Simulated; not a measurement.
All-electron atom: Tl in [Hg] 6p1. All-electron calculation, Dirac Kohn-Sham, PBE, spin-unpolarised, spherical densities, point nucleus; open shells are shared between the two j in proportion to 2j + 1. Program: a radial shooting solver on a logarithmic mesh with Libxc functionals.

Radial electron density D(r) = 4 pi r^2 rho(r):

r (bohr)  D(r) (e/bohr)
0.003051          52.27
0.003581          62.08
0.004202          72.66
0.004931          83.59
0.005787          94.30
0.006791          104.0
0.007905          111.5
0.009277          116.7
0.01089           118.6
0.01278           117.1
0.01499           113.0
0.01759           108.0
0.02065           104.8
0.02423           106.1
0.02843           113.3
0.03337           125.9
0.03916           140.1
0.04558           149.7
0.05349           150.9
0.06277           141.9
0.07367           128.4
0.08645           119.9
0.1014            123.4
0.119             135.4
0.1397            142.5
0.1639            132.7
0.1924            108.1
0.224             86.35
0.2628            80.00
0.3084            88.48
0.362             94.66
0.4248            85.39
0.4985            63.91
0.585             42.95
0.6865            30.58
0.8056            25.49
0.9453            22.38
1.109             18.24
1.291             13.58
1.516             9.174
1.779             5.932
2.087             3.773
2.449             2.363
2.874             1.435
3.373            0.8348
3.958            0.4642
4.645            0.2481
5.451            0.1276
6.346           0.06449
7.447           0.02875
8.739           0.01113
10.26          0.003556
12.03         0.0008978
14.12         0.0001729

D(r) has 4 maxima, at r = 0.0110, 0.0502, 0.140, 0.359 bohr, and minima at 0.0217, 0.0893, 0.255 bohr, inside which lie 2.04, 11.01, 29.99 electrons.

Timing: the calculation behind this took 0.27 s of wall time on one thread (processor not recorded).
